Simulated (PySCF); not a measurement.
Radial density of Fr⁷³⁺ (francium, charge +73)

UHF, [Ne] 3s2 3p2, high-spin 3P determinant. Calculation: PySCF 2.14, in an even-tempered Gaussian basis (17 s from 24 bohr⁻², ratio 2.5; 12 p from 31 bohr⁻², ratio 2.5; 4 d from 120 bohr⁻², ratio 2.7; 4 f from 180 bohr⁻², ratio 2.7); the spin-free X2C one-electron Hamiltonian (Gaussian nucleus).

```tsv
r (bohr)	4πr²ρ (e/bohr)	4πr²(ρα − ρβ)
0.0185	100.3	3.9463
0.0311	124.9	6.7266
0.0523	136.4	2.2853
0.0879	53.17	3.9558
0.148	36.08	16.4503
0.249	5.079	2.6578
0.418	0.02575	0.0118
```

Densities and radii are taken from the X2C orbitals without a picture-change correction, which distorts them close to the nucleus.

Spin-orbit coupling is strong in this species (close to jj coupling), so the high-spin LS determinant is a model state, not a physical level.
